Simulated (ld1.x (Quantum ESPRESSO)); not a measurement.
**Ir: PAW pseudisation with PBEsol, fully relativistic reference atom.**

| Item | Value |
| --- | --- |
| Element | iridium (Ir) |
| Generator | ld1.x (Quantum ESPRESSO) 7.5 |
| Type | PAW |
| Functional | PBEsol |
| Relativity | fully relativistic |
| Frozen core | [Kr] 4d10 4f14 5s2 |
| Valence charge | 15 |
| Reference configuration | 5p6 5d7.5 6s1.5 6p0 |
| Partial waves | 6s (bound): rcut 2.15, rcutus 2.45 bohr; 6s channel at 1.35 Ry: rcut 2.15, rcutus 2.45 bohr; 5p (bound): rcut 1.75, rcutus 2.20 bohr; 6p (bound, empty): rcut 1.75, rcutus 2.20 bohr; 5d (bound): rcut 1.00, rcutus 1.30 bohr; 5d channel at 0.75 Ry: rcut 1.00, rcutus 1.30 bohr |
| Local potential | all-electron potential smoothed inside 2.15 bohr (lloc = -1) |
| Core correction | Bessel-smoothed model core, default radius (core density twice the valence density) |
| Augmentation charge | PSQ, inside the norm-conserving radii |

Open shells are filled in proportion to 2j + 1 (rel_dist='average').

All-electron outer shells of the reference configuration (PBEsol, scalar-relativistic, ld1.x):

```
shell  level (eV)  outermost node (bohr)  outermost maximum (bohr)
   5s      -96.72                   0.50                      0.89
   4f      -60.88                      –                      0.39
   5p      -53.49                   0.54                      1.01
   5d       -6.28                   0.59                      1.31
   6s       -5.97                   1.17                      2.41
   6p       -1.01                   1.40                      3.56
```

Task: Tests: 5p6 5d7 6s2 6p0; 5p6 5d7 6s1 6p0; 5p6 5d7 6s0 6p0; 5p6 5d7 6s0 6p2; 5p6 5d5 6s0 6p0; 5p6 5d6 6s2 6p0; 5p6 5d8 6s1 6p0. Which has the largest error in its energy relative to the reference configuration, and how large is it?

Result: 5p6 5d5 6s0 6p0, with -68 meV (all-electron minus pseudo) on +101.88 eV.

The ghost test of this file was not conclusive.

Time and hardware: the calculation behind this took 3.1 s of wall time on one thread (processor not recorded).
